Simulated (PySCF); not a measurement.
Isomers of C4H7ClN2Si, mass 146.007 u with the commonest isotopes. Method used: CAM-B3LYP/def2-SVPD in PySCF (dipole) on a GFN2-xTB geometry, gas phase. One conformer each, none proved a minimum here; rigid rotors.

**Question.** Order these by out-of-plane moment Σ m c² = (Ia + Ib − Ic)/2, smallest first.
A. `CC1=C(Cl)C=NN1[SiH3]`
B. `[H]/[N:8]=[CH:7]\[CH2:6][Si@@H:4]([CH2:3][C:2]#[N:1])[Cl:5]` with C2–C3–Si4–Cl5 -172°, C3–Si4–C6–C7 -54°, Si4–C6–C7–N8 95°
C. `[CH2:1]=[N:2][CH2:3][Si@@H:4]([Cl:5])[CH2:6][C:7]#[N:8]` with C1–N2–C3–Si4 115°, N2–C3–Si4–Cl5 -60°, C3–Si4–C6–C7 72°

**Answer.** A (4.47 u·Å²), C (47.60 u·Å²), B (55.60 u·Å²).

**Question.** Order these by rotational constant B, largest first.
A. `Cc1c(Cl)cnn1[SiH3]`
B. `[H]/[N:8]=[CH:7]\[CH2:6][Si@@H:4]([CH2:3][C:2]#[N:1])[Cl:5]` with C2–C3–Si4–Cl5 -172°, C3–Si4–C6–C7 -54°, Si4–C6–C7–N8 95°
C. `[CH2:1]=[N:2][CH2:3][Si@@H:4]([Cl:5])[CH2:6][C:7]#[N:8]` with C1–N2–C3–Si4 115°, N2–C3–Si4–Cl5 -60°, C3–Si4–C6–C7 72°

**Answer.** B (1054 MHz), C (1004 MHz), A (893.3 MHz).

**Question.** Order these by dipole moment, smallest first.
A. `[CH2:1]=[N:2][CH2:3][Si@@H:4]([Cl:5])[CH2:6][C:7]#[N:8]` with C1–N2–C3–Si4 115°, N2–C3–Si4–Cl5 -60°, C3–Si4–C6–C7 72°
B. `Cc1c(Cl)cnn1[SiH3]`
C. `[H]/[N:8]=[CH:7]\[CH2:6][Si@@H:4]([CH2:3][C:2]#[N:1])[Cl:5]` with C2–C3–Si4–Cl5 -172°, C3–Si4–C6–C7 -54°, Si4–C6–C7–N8 95°

**Answer.** B (2.79 D), C (3.65 D), A (3.95 D).

| SMILES | point group | Ia (u·Å²) | Ib (u·Å²) | Ic (u·Å²) | κ | μa (D) | μb (D) | μc (D) |
| --- | --- | --- | --- | --- | --- | --- | --- | --- |
| Cc1c(Cl)cnn1[SiH3] | Cs | 152.24 | 565.73 | 709.02 | -0.86 | 1.83 | 2.10 | 0.00 |
| [H]/N=C\C[Si@H](Cl)CC#N | C1 | 281.75 | 479.48 | 650.04 | -0.46 | 3.32 | 1.02 | 1.10 |
| C=NC[Si@@H](Cl)CC#N | C1 | 286.96 | 503.30 | 695.06 | -0.46 | 3.93 | 0.38 | 0.02 |

Cost: 3 timed runs behind this (TDDFT CAM-B3LYP/def2-SVPD; inputs of 15 atoms) took 1.7 to 2 min of wall time each, on one thread of Arm Neoverse N1 or Intel Xeon at 2.5 GHz. The hosts were shared with other jobs.
